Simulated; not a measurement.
Computed with an electronic-structure code on PBE0-D4/def2-TZVP structures; ΔE is electronic, products minus reactants. CBS: MP2 limit from def2 TZ/QZ plus the TZ coupled-cluster correction, frozen cores. This one scheme is used for every species. Functionals use def2-TZVPP. B3LYP here is the variant with VWN-RPA as its local correlation; programs differ in this. For Ge outer-core shells are correlated without core-valence functions, which leaves a few kJ/mol of doubt a bond. Scalar relativity is left out up to krypton. Each species was taken in one conformer, which may not be the lowest.

Consider the ligand exchange at a Ge–S bond: `C[S][GeH2][Cl]` + `N[Si](F)(F)Cl` → `F[Si](F)(Cl)[NH][GeH2][Cl]` + CH₃SH.

`C[S][GeH2][Cl]`:

```xyz
9

C    -0.651   -1.040    0.953
S    -1.297   -0.150   -0.490
Ge    0.440    1.116   -0.927
Cl    2.140   -0.123   -1.435
H     0.235   -1.616    0.687
H    -0.426   -0.357    1.772
H    -1.438   -1.725    1.270
H     0.112    1.989   -2.141
H     0.885    1.905    0.312
```

`N[Si](F)(F)Cl`:

Cartesian coordinates in Å:
```
N 0.346 -0.318 -0.984
Si -0.034 0.163 0.577
F 0.406 -0.973 1.578
F 0.749 1.492 0.904
Cl -1.991 0.543 0.966
H 0.370 0.345 -1.741
H 0.153 -1.253 -1.301
```

`F[Si](F)(Cl)[NH][GeH2][Cl]`:

```xyz
10

F    -0.956    1.585    2.014
Si   -0.199    0.284    1.538
F     0.877    0.012    2.662
Cl   -1.482   -1.274    1.498
N     0.501    0.493    0.021
Ge    0.270   -0.482   -1.515
Cl   -1.596    0.062   -2.440
H     1.001    1.360   -0.123
H     0.195   -1.968   -1.178
H     1.388   -0.073   -2.477
```

CH₃SH:

Z-matrix (Å, degrees):
```
C
S 1 1.806
H 1 1.089 2 111.5
H 1 1.089 2 111.5 3 -123.8
H 1 1.090 2 106.2 3 118.1
H 2 1.342 1 97.1 3 61.9
```

```tsv
level	ΔE (kJ/mol)
PBE-D4	39.3
B3LYP-D4	31.6
ωB97X-V	28.7
B2PLYP	32.1
r2SCAN	38.1
PBE0	39.6
HF/CBS(def2)	25.1
MP2/CBS(def2)	32.6
```

**Question.** What does CCSD(T)/CBS give? (An estimate is asked.)

**Answer.** The program gave: +29.7 kJ/mol. The listed levels differ from it by 9.6, 1.9, -1.0, 2.4, 8.4, 9.9, -4.6, 2.9 kJ/mol.

Largest T1 diagnostic among the species: 0.011.

The D4 term adds −4.6 kJ/mol with B3LYP and −2.8 kJ/mol with PBE0; it sums over pairs of atoms, weighted by their polarisabilities, and B3LYP, whose exchange is more repulsive, gets the larger term.

CCSD(T)/CBS has its own doubt, a few kJ/mol and more with outer-core shells, so smaller differences from it don't rank the levels.

Wall-clock times of runs on species here (6 to 10 atoms): PBE-D4/def2-TZVPP single point (4 runs), 0.4 to 3.3 s each on 2 to 4 threads, plus one NVIDIA H100 GPU for one of the runs; B3LYP-D4/def2-TZVPP single point (4 runs), 0.5 to 8 s each on 2 to 4 threads, plus one NVIDIA H100 GPU for one of the runs; CCSD(T)/def2-TZVPP single point (4 runs), 1.4 s to 2.6 min each on 2 to 4 threads, plus one NVIDIA H100 GPU for 2 of the runs; PBE0-D4/def2-TZVP vibrational analysis (2 runs), 7.5 s to 2.1 min each on 4 threads. They ran on AMD EPYC 7R13 or Intel Xeon 6975P-C (where recorded). Some hosts and some GPUs were shared, so the times are rough. The program was a development build.
